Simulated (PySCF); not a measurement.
Computed with PBE-D3(BJ)/def2-TZVP // TPSS-D3(BJ)/def2-SVP (PySCF 2.14.0). All species are isolated molecules in the gas phase. One relaxed conformer stands for a flexible species; it need not be the lowest. 

Reference species: [Cd(OH)(NH2)] (neutral, multiplicity 1).

```json
{
 "coordination_number": "2",
 "HOMO–LUMO gap": "3.94 eV",
 "mean_distance_from_the_central_atom_to_its_bonded_neighbours": "2.003 Å"
}
```

Changed species: [Cd(OH)(OCH3)] (Y = OCH3; the reference has Y = NH2).

Q: What does the change do to the coordination number, HOMO–LUMO gap and mean distance from the central atom to its bonded neighbours?

A: the coordination number is nearly the same; the HOMO–LUMO gap falls by 0.62 eV, to 3.32 eV; the mean distance from the central atom to its bonded neighbours drops by 0.025 Å, to 1.978 Å.
